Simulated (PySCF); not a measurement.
Order these species by their calculated properties.

Each SMILES stands for a single optimised conformer of the isolated species (atoms past krypton carry core potentials, spin–orbit coupling is left out); the electronic structure was computed with PySCF and density fitting.

Dipoles, sizes and rotational constants follow the conformer. The torsions of the flexible species, by atom-mapped SMILES:
- `[CH:1]#[C:2][BH:3][NH2:4]`: H–N4–B3–C2 0°, H–N4–B3–C2 180°
- `[CH3:1][CH:2]([CH3:3])[O:4][BH:5][N:6]([CH3:7])[CH3:8]`: C1–C2–O4–B5 -96°, C2–O4–B5–N6 176°, O4–B5–N6–C7 179°
- `[CH3:1][n+:2]1[cH:3][o:4][cH:5][c:6]1[CH:7]1[CH2:8][CH2:9]1`: C5–C6–C7–C8 40°
- `[CH2:1]=[CH:2][n:3]1[n:4][cH:5][c:6]([SiH3:7])[n:8]1`: C1–C2–N3–N4 0°
- `[SiH3:1][GeH2:2][PH2:3]`: H–P3–Ge2–Si1 -162°, H–P3–Ge2–Si1 -69°

**Question.** Rank by lowest triplet excitation (Tamm–Dancoff), highest first (TDA wB97X-D/def2-SVPD at PBE0-D3(BJ)/def2-SVP geometries).
A. `CC(C)OBN(C)C`
B. `C#CBN`
C. `[H][Sn]([H])([H])[CH2]C=C`
D. `C[n+]1cocc1C1CC1`
E. `C[Te](C)->[In]([Cl])([Cl])[Cl]`

**Answer.** A (5.81 eV), B (4.61 eV), E (4.44 eV), C (4.19 eV), D (3.97 eV).

**Question.** Give the two extremes of that set in kJ/mol.

**Answer.** `C[n+]1cocc1C1CC1`: 383 kJ/mol; `CC(C)OBN(C)C`: 561 kJ/mol.

**Question.** Rank by smallest rotational constant, lowest first (PBE0-D3(BJ)/def2-SVP).
A. `NBC#C`
B. `C[N+]1=COC=C1C1CC1`
C. `CC(C)OBN(C)C`
D. `[O]=[V-](=[O])([Cl])[Cl]`

**Answer.** C (0.858 GHz), B (0.983 GHz), D (1.409 GHz), A (3.875 GHz).

**Question.** Rank by lowest singlet excitation, lowest first (TDDFT wB97X-D/def2-SVPD at PBE0-D3(BJ)/def2-SVP geometries).
A. `C=CN1N=CC([SiH3])=N1`
B. `[SnH3][CH2]C=C`
C. `c1(C2CC2)coc[n+]1C`
D. `CC(C)OBN(C)C`
E. `C[Te](C)->[In]([Cl])([Cl])[Cl]`

**Answer.** E (5.03 eV), A (5.36 eV), C (5.49 eV), B (6.36 eV), D (6.55 eV).

**Question.** Rank by electronic spatial extent ⟨r²⟩ about the centre of nuclear charge, lowest first (wB97X-D/def2-SVPD at PBE0-D3(BJ)/def2-SVP geometries).
A. `[SiH3][GeH2][PH2]`
B. `CC(C)OBN(C)C`
C. `NBC#C`
D. `C=CN1N=CC([SiH3])=N1`
E. `C[n+]1cocc1C1CC1`

**Answer.** C (324 bohr²), A (761 bohr²), E (1198 bohr²), D (1398 bohr²), B (1493 bohr²).

**Question.** Rank by HOMO energy, highest first (wB97X-D/def2-SVPD at PBE0-D3(BJ)/def2-SVP geometries).
A. `C[n+]1cocc1C1CC1`
B. `[H][Sn]([H])([H])[CH2]C=C`
C. `C[Te](C)->[In]([Cl])([Cl])[Cl]`
D. `[SiH3][GeH2][PH2]`
E. `C(C)(OBN(C)C)C`
F. `C=Cn1ncc([SiH3])n1`

**Answer.** E (-8.43 eV), B (-8.67 eV), F (-8.94 eV), D (-9.30 eV), C (-9.69 eV), A (-13.50 eV).

**Question.** Rank by HOMO–LUMO gap, lowest first (wB97X-D/def2-SVPD at PBE0-D3(BJ)/def2-SVP geometries).
A. `[H][Sn]([H])([H])[CH2]C=C`
B. `C[Te](C)->[In]([Cl])([Cl])[Cl]`
C. `C[N+]1=COC=C1C1CC1`
D. `[SiH3][GeH2][PH2]`

**Answer.** B (9.15 eV), C (9.50 eV), A (10.09 eV), D (10.58 eV).

**Question.** Give the two extremes of that set in kcal/mol.

**Answer.** `C[Te](C)->[In]([Cl])([Cl])[Cl]`: 211 kcal/mol; `[SiH3][GeH2][PH2]`: 244 kcal/mol.

Wall-clock times: PBE0-D3(BJ)/def2-SVP geometry optimisation (4 runs, 5 to 22 atoms), 10 s to 3.7 min each; TDDFT wB97X-D/def2-SVPD (7 runs, 8 to 22 atoms), 19 s to 9 min each. They ran on one thread of Arm Neoverse N1 or Arm Neoverse V1 (where recorded). Each time covers all that its run computed. Some hosts were shared with other jobs.
